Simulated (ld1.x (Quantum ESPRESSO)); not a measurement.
Building the TM semilocal potential for cadmium (PBE, scalar-relativistic).

The input file (ld1.x (Quantum ESPRESSO) 7.5):

```
&input
   title='Cd', zed=48., rel=1, dft='PBE', iswitch=3,
   config='[Kr] 4d10 4f-2 5s2 5p0',
   nld=4, rlderiv=1.70, eminld=-10.0, emaxld=5.0, deld=0.04
 /
 &inputp
   pseudotype=1, tm=.true., lloc=0,
   nlcc=.false.,
   file_pseudopw='Cd.pp', file_wfcaegen='ae.wfc', file_wfcncgen='nc.wfc'
 /
4
4P  2  1   6.00   0.00  1.25  1.25  0.0
4D  3  2  10.00   0.00  1.55  1.55  0.0
4F  4  3  -2.00  -0.05  1.35  1.35  0.0
4S  1  0   2.00   0.00  1.50  1.50  0.0
 &test
   configts(1)='4s2 4p6 4d10 5s2 5p0'
 /
```

Command:

```bash
ld1.x < Cd.in > Cd.out
```

Output (shortened: banner, matrices, multipoles, cross overlaps and the repeated all-electron block are left out):

```
Program LD1 v.7.5
     --------------------------- All-electron run ----------------------------

     Cd
     scalar relativistic calculation

     atomic number is 48.00
     dft =PBE   lsd =0 sic =0 latt =0  beta=0.20 tr2=1.0E-14
     Exchange-correlation= PBE
                           (   1   4   3   4   0   0   0)
     mesh =1239 r(mesh) =  99.86297 a.u. xmin = -7.00 dx = 0.01250
     1 Ry =  13.60569312 eV, c = 137.03599908

     n l     nl                  e(Ry)          e(Ha)          e(eV)
     1 0     1S 1( 2.00)     -1949.6083      -974.8042    -26525.7728
     2 0     2S 1( 2.00)      -289.4416      -144.7208     -3938.0529
     2 1     2P 1( 6.00)      -259.7080      -129.8540     -3533.5072
     3 0     3S 1( 2.00)       -53.9458       -26.9729      -733.9697
     3 1     3P 1( 6.00)       -44.1926       -22.0963      -601.2706
     4 0     4S 1( 2.00)        -7.7848        -3.8924      -105.9175
     4 1     4P 1( 6.00)        -4.9220        -2.4610       -66.9671
     3 2     3D 1(10.00)       -28.9318       -14.4659      -393.6377
     4 2     4D 1(10.00)        -0.8624        -0.4312       -11.7329
     5 0     5S 1( 2.00)        -0.4159        -0.2080        -5.6592
     5 1     5P 1( 0.00)        -0.0870        -0.0435        -1.1835

     final scf error:  7.0E-15 reached in  26 iterations

     Etot =  -11189.313619 Ry,   -5594.656809 Ha, -152238.367353 eV

     Ekin =   11643.488319 Ry,    5821.744159 Ha,  158417.728944 eV
     Encl =  -27054.241347 Ry,  -13527.120673 Ha, -368091.705440 eV
     Eh   =    4530.042769 Ry,    2265.021385 Ha,   61634.371750 eV
     Exc  =    -308.603360 Ry,    -154.301680 Ha,   -4198.762607 eV

     normalization and overlap integrals

     s(1S/1S) =  1.000000  <r> =   0.0304  <r2> =    0.0012  r(max) =   0.0196
     s(2S/2S) =  1.000000  <r> =   0.1317  <r2> =    0.0204  r(max) =   0.1112
     s(2P/2P) =  1.000000  <r> =   0.1149  <r2> =    0.0161  r(max) =   0.0888
     s(3S/3S) =  1.000000  <r> =   0.3583  <r2> =    0.1468  r(max) =   0.3259
     s(3P/3P) =  1.000000  <r> =   0.3571  <r2> =    0.1480  r(max) =   0.3178
     s(4S/4S) =  1.000000  <r> =   0.8791  <r2> =    0.8757  r(max) =   0.7916
     s(4P/4P) =  1.000000  <r> =   0.9602  <r2> =    1.0567  r(max) =   0.8427
     s(3D/3D) =  1.000000  <r> =   0.3347  <r2> =    0.1333  r(max) =   0.2668
     s(4D/4D) =  1.000000  <r> =   1.2895  <r2> =    2.0329  r(max) =   0.9790
     s(5S/5S) =  1.000000  <r> =   2.8995  <r2> =    9.7602  r(max) =   2.3486
     s(5P/5P) =  1.000000  <r> =   4.5624  <r2> =   25.1869  r(max) =   3.3328

     ------------------------ End of All-electron run ------------------------

     --------------------- Generating NC pseudopotential ---------------------

      Generating local pot.: lloc=0, matching radius rcloc =   1.5000

      Wfc   4P  rcut= 1.257  Using Troullier-Martins method

      Wfc   4D  rcut= 1.535  Using Troullier-Martins method

      Wfc   4F  rcut= 1.355  Using Troullier-Martins method

     ------------------- End of pseudopotential generation -------------------

     Computing logarithmic derivative in   1.70757

       Warning: n=2, l=0 expected 1 nodes, found 2
       Setting wfc to zero for this iteration
       (This warning will only be printed once per wavefunction)

       Warning: n=3, l=2 expected 0 nodes, found 1
       Setting wfc to zero for this iteration
       (This warning will only be printed once per wavefunction)

     Computing logarithmic derivative in   1.70757
     Computing the partial wave expansion
       no projector for channel:   0
     R is outside the sphere for l=    1 j= 0.00
     R is outside the sphere for l=    2 j= 0.00
     R is outside the sphere for l=    3 j= 0.00

     ---------------------- Testing the pseudopotential ----------------------

     Cd
     scalar relativistic calculation

     atomic number is 48.00   valence charge is 20.00
     dft =PBE   lsd =0 sic =0 latt =0  beta=0.20 tr2=1.0E-14
     mesh =1239 r(mesh) =  99.86297 xmin = -7.00 dx = 0.01250

     n l     nl             e AE (Ry)        e PS (Ry)    De AE-PS (Ry)
     1 0     4S   1( 2.00)       -7.78479       -7.81857        0.03378  !
     2 1     4P   1( 6.00)       -4.92199       -4.95419        0.03220  !
     3 2     4D   1(10.00)       -0.86235       -0.89010        0.02775  !
     2 0     5S   1( 2.00)       -0.41595       -0.62793        0.21198  !
     3 1     5P   1( 0.00)       -0.08698       -0.09574        0.00875  !

     eps = 9.1E-15  iter = 44

     Etot =  -11189.313619 Ry,   -5594.656809 Ha, -152238.367353 eV
     Etotps =  -343.782209 Ry,    -171.891104 Ha,   -4677.395232 eV

     Ekin =     122.815372 Ry,      61.407686 Ha,    1670.988261 eV
     Encl =    -717.039632 Ry,    -358.519816 Ha,   -9755.821191 eV
     Ehrt =     297.672606 Ry,     148.836303 Ha,    4050.042126 eV
     Ecxc =     -30.930421 Ry,     -15.465211 Ha,    -420.829822 eV
     Epseu=     -16.300133 Ry,      -8.150066 Ha,    -221.774607 eV

     ---------------------- End of pseudopotential test ----------------------
```

Generation and configuration tests took about 3.8 s on one core of a shared server CPU.

Transferability test of the new file with ld1.x, input:

```
&input
   title='Cd', zed=48., rel=1, dft='PBE', iswitch=2,
   config='[Kr] 4d10 4f-2 5s2 5p0'
 /
 &test
   file_pseudo='Cd.pp', nconf=8,
   configts(1)='4s2 4p6 4d10 5s2 5p0',
   configts(2)='4s2 4p6 4d10 5s1 5p0',
   configts(3)='4s2 4p6 4d10 5s0 5p0',
   configts(4)='4s2 4p6 4d9 5s0 5p0',
   configts(5)='4s1 4p6 4d10 5s2 5p0',
   configts(6)='4s2 4p6 4d9 5s2 5p0',
   configts(7)='4s2 4p6 4d10 5s0 5p2',
   configts(8)='4s2 4p6 4d9 5s2 5p1'
 /
```

```bash
ld1.x < Cd.test.in > Cd.test.out
```

Pseudopotential blocks of its output, shortened (energy terms left out; the distinct warnings before each block abridged to one line each):

```
     BEWARE! Errors in PS-KS equations
     Warning: n=2, l=0 expected 1 nodes, found 2
     ---------------------- Testing the pseudopotential ----------------------

     n l     nl             e AE (Ry)        e PS (Ry)    De AE-PS (Ry)
     1 0     4S   1( 2.00)       -7.78479       -9.48074        1.69595  !
     2 1     4P   1( 6.00)       -4.92199       -6.60515        1.68316  !
     3 2     4D   1(10.00)       -0.86235       -2.49353        1.63118  !
     2 0     5S   1( 2.00)       -0.41595       -1.07420        0.65825  !
     3 1     5P   1( 0.00)       -0.08698       -0.11308        0.02610  !

     eps = 3.1E-15  iter = 41

     Etot =  -11189.313619 Ry,   -5594.656809 Ha, -152238.367353 eV
     Etotps =  -343.329818 Ry,    -171.664909 Ha,   -4671.240141 eV

     ---------------------- End of pseudopotential test ----------------------

          ---------------------- Testing the pseudopotential ----------------------

     n l     nl             e AE (Ry)        e PS (Ry)    De AE-PS (Ry)
     1 0     4S   1( 2.00)       -8.43427       -8.59748        0.16322  !
     2 1     4P   1( 6.00)       -5.57265       -5.72885        0.15620  !
     3 2     4D   1(10.00)       -1.50745       -1.64587        0.13841  !
     2 0     5S   1( 1.00)       -0.95974       -1.28819        0.32846  !
     3 1     5P   1( 0.00)       -0.54202       -0.60239        0.06037  !

     eps = 4.6E-15  iter = 32

     Etot =  -11188.632128 Ry,   -5594.316064 Ha, -152229.095197 eV
     Etotps =  -342.830863 Ry,    -171.415431 Ha,   -4664.451512 eV
     dEtot_ae =       0.681491 Ry
     dEtot_ps =       0.498955 Ry,   Delta E=       0.182536 Ry

     ---------------------- End of pseudopotential test ----------------------

          ---------------------- Testing the pseudopotential ----------------------

     n l     nl             e AE (Ry)        e PS (Ry)    De AE-PS (Ry)
     1 0     4S   1( 2.00)       -9.17447       -9.48074        0.30627  !
     2 1     4P   1( 6.00)       -6.31349       -6.60515        0.29166  !
     3 2     4D   1(10.00)       -2.23756       -2.49353        0.25597  !
     2 0     5S   1( 0.00)       -1.56658       -2.02192        0.45534  !
     3 1     5P   1( 0.00)       -1.07267       -1.19602        0.12335  !

     eps = 4.0E-15  iter = 17

     Etot =  -11187.373385 Ry,   -5593.686692 Ha, -152211.969123 eV
     Etotps =  -341.181419 Ry,    -170.590709 Ha,   -4642.009685 eV
     dEtot_ae =       1.940234 Ry
     dEtot_ps =       2.148399 Ry,   Delta E=      -0.208165 Ry

     ---------------------- End of pseudopotential test ----------------------

          ---------------------- Testing the pseudopotential ----------------------

     n l     nl             e AE (Ry)        e PS (Ry)    De AE-PS (Ry)
     1 0     4S   1( 2.00)      -10.39555      -10.73712        0.34157  !
     2 1     4P   1( 6.00)       -7.51668       -7.84146        0.32478  !
     3 2     4D   1( 9.00)       -3.36791       -3.65689        0.28898  !
     2 0     5S   1( 0.00)       -2.37125       -2.95681        0.58557  !
     3 1     5P   1( 0.00)       -1.77919       -1.93694        0.15775  !

     eps = 6.4E-15  iter = 19

     Etot =  -11184.579779 Ry,   -5592.289889 Ha, -152173.960183 eV
     Etotps =  -338.114346 Ry,    -169.057173 Ha,   -4600.280037 eV
     dEtot_ae =       4.733840 Ry
     dEtot_ps =       5.215471 Ry,   Delta E=      -0.481632 Ry

     ---------------------- End of pseudopotential test ----------------------

          ---------------------- Testing the pseudopotential ----------------------

     n l     nl             e AE (Ry)        e PS (Ry)    De AE-PS (Ry)
     1 0     4S   1( 1.00)       -8.93813       -8.99901        0.06088  !
     2 1     4P   1( 6.00)       -6.04628       -6.09142        0.04514  !
     3 2     4D   1(10.00)       -1.88772       -1.92612        0.03840  !
     2 0     5S   1( 2.00)       -1.08021       -1.42224        0.34202  !
     3 1     5P   1( 0.00)       -0.61603       -0.65086        0.03482  !

     eps = 8.8E-15  iter = 27

     Etot =  -11180.970336 Ry,   -5590.485168 Ha, -152124.851203 eV
     Etotps =  -335.386986 Ry,    -167.693493 Ha,   -4563.172408 eV
     dEtot_ae =       8.343283 Ry
     dEtot_ps =       7.942832 Ry,   Delta E=       0.400451 Ry

     ---------------------- End of pseudopotential test ----------------------

          ---------------------- Testing the pseudopotential ----------------------

     n l     nl             e AE (Ry)        e PS (Ry)    De AE-PS (Ry)
     1 0     4S   1( 2.00)       -8.80570       -8.84914        0.04344  !
     2 1     4P   1( 6.00)       -5.92836       -5.97456        0.04620  !
     3 2     4D   1( 9.00)       -1.80616       -1.85463        0.04847  !
     2 0     5S   1( 2.00)       -1.07221       -1.39219        0.31998  !
     3 1     5P   1( 0.00)       -0.61331       -0.64928        0.03596  !

     eps = 1.6E-15  iter = 28

     Etot =  -11187.992505 Ry,   -5593.996252 Ha, -152220.392685 eV
     Etotps =  -342.420994 Ry,    -171.210497 Ha,   -4658.874968 eV
     dEtot_ae =       1.321114 Ry
     dEtot_ps =       0.908823 Ry,   Delta E=       0.412290 Ry

     ---------------------- End of pseudopotential test ----------------------

          ---------------------- Testing the pseudopotential ----------------------

     n l     nl             e AE (Ry)        e PS (Ry)    De AE-PS (Ry)
     1 0     4S   1( 2.00)       -8.05360       -8.27314        0.21954  !
     2 1     4P   1( 6.00)       -5.19170       -5.39817        0.20647  !
     3 2     4D   1(10.00)       -1.12300       -1.29706        0.17407  !
     2 0     5S   1( 0.00)       -0.58278       -0.75762        0.17483  !
     3 1     5P   1( 2.00)       -0.20444       -0.25973        0.05528  !

     eps = 9.3E-15  iter = 23

     Etot =  -11188.602876 Ry,   -5594.301438 Ha, -152228.697212 eV
     Etotps =  -342.592165 Ry,    -171.296083 Ha,   -4661.203864 eV
     dEtot_ae =       0.710742 Ry
     dEtot_ps =       0.737653 Ry,   Delta E=      -0.026910 Ry

     ---------------------- End of pseudopotential test ----------------------

          BEWARE! Errors in PS-KS equations
     ---------------------- Testing the pseudopotential ----------------------

     n l     nl             e AE (Ry)        e PS (Ry)    De AE-PS (Ry)
     1 0     4S   1( 2.00)       -8.26695      -10.32119        2.05424  !
     2 1     4P   1( 6.00)       -5.38927       -7.42657        2.03730  !
     3 2     4D   1( 9.00)       -1.26867       -3.24533        1.97666  !
     2 0     5S   1( 2.00)       -0.58792       -1.40389        0.81597  !
     3 1     5P   1( 1.00)       -0.18563       -0.68975        0.50412  !

     eps = 9.8E-15  iter = 37

     Etot =  -11188.384156 Ry,   -5594.192078 Ha, -152225.721371 eV
     Etotps =  -341.729378 Ry,    -170.864689 Ha,   -4649.465049 eV
     dEtot_ae =       0.929463 Ry
     dEtot_ps =       1.600440 Ry,   Delta E=      -0.670977 Ry

     ---------------------- End of pseudopotential test ----------------------
```
